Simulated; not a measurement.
Consider the ligand exchange at the Si–C bond: `[SiH3]C[O][ZnH]` + `OC[SiH2]O` → `OC[SiH2]O[SiH3]` + `C[O][ZnH]`.

Gas-phase electronic energies from the program, PBE0-D4/def2-TZVP geometries. CBS: MP2 limit from def2 TZ/QZ plus the TZ coupled-cluster correction, frozen cores. Scalar relativity is left out up to krypton. One conformer a species, not always the lowest.

`[SiH3]C[O][ZnH]`:

Cartesian coordinates in Å:
```
Si 1.169 -0.522 0.156
C 0.111 0.530 -0.997
O -1.247 0.274 -0.743
Zn -2.051 0.178 0.848
H 0.992 -1.969 -0.141
H 2.622 -0.194 0.168
H 0.605 -0.279 1.526
H 0.362 1.595 -0.873
H 0.331 0.289 -2.046
H -2.894 0.098 2.103
```

`OC[SiH2]O`:

Z-matrix (Å, degrees):
```
C
Si 1 1.881
O 1 1.422 2 110.3
H 1 1.101 2 111.0 3 -123.9
H 1 1.094 2 110.6 3 118.3
O 2 1.658 1 107.3 3 47.6
H 2 1.492 1 111.0 3 168.9
H 2 1.482 1 110.8 3 -67.8
H 3 0.962 1 108.0 2 -44.8
H 6 0.957 2 117.7 1 92.1
```

`OC[SiH2]O[SiH3]`:

Cartesian coordinates in Å:
```
O 1.259 1.179 0.190
C -0.094 1.576 0.371
Si -1.127 0.441 -0.716
O -0.782 -1.112 -0.343
Si 0.472 -2.072 0.096
H 1.818 1.663 0.803
H -0.412 1.466 1.418
H -0.256 2.627 0.091
H -0.821 0.695 -2.147
H -2.570 0.689 -0.459
H 1.609 -1.932 -0.848
H -0.019 -3.474 0.070
H 0.923 -1.746 1.474
```

`C[O][ZnH]`:

Cartesian coordinates in Å:
```
C -0.868 -0.162 -0.568
O 0.201 0.662 -0.211
Zn 1.520 0.389 0.937
H -1.488 0.357 -1.308
H -1.516 -0.411 0.284
H -0.541 -1.108 -1.022
H 2.692 0.274 1.888
```

```
          species  CCSD(T)/def2-TZVPP energy (Eh)
`[SiH3]C[O][ZnH]`                     -2184.07599
      `OC[SiH2]O`                      -480.99306
`OC[SiH2]O[SiH3]`                      -771.28935
      `C[O][ZnH]`                     -1893.82697
```

**Question.** Work out ΔE.

**Answer.** ΔE = (-771.28935) + (-1893.82697) − (-2184.07599) − (-480.99306) = -0.04727 Eh = -124.1 kJ/mol. CCSD(T)/CBS gives -122.7 kJ/mol.

Largest T1 diagnostic among the species: 0.017.

In def2-TZVPP, CCSD(T) changes the Hartree–Fock value by +31.5 kJ/mol (the triples alone add +5.5 kJ/mol) and MP2 by +27.4 kJ/mol. From PBE to PBE0 (25 % exact exchange), in def2-TZVPP and without D4, ΔE moves by −10.6 kJ/mol.

Wall-clock times of runs on species here (7 to 13 atoms): PBE0-D4/def2-TZVPP single point (4 runs), 2 to 3.9 s each on 2 to 4 threads; PBE0-D4/def2-TZVP relaxation (4 runs), 15 to 42 s each on 2 to 4 threads; PBE0-D4/def2-TZVP vibrational analysis (2 runs), 59 s to 2.7 min each on 2 threads; CCSD(T)/def2-TZVPP single point (2 runs), 2.2 to 4.1 min each on 2 to 4 threads. They ran on AMD EPYC 7R13 or Arm Neoverse V1. The hosts were shared with other jobs. The program was a development build.
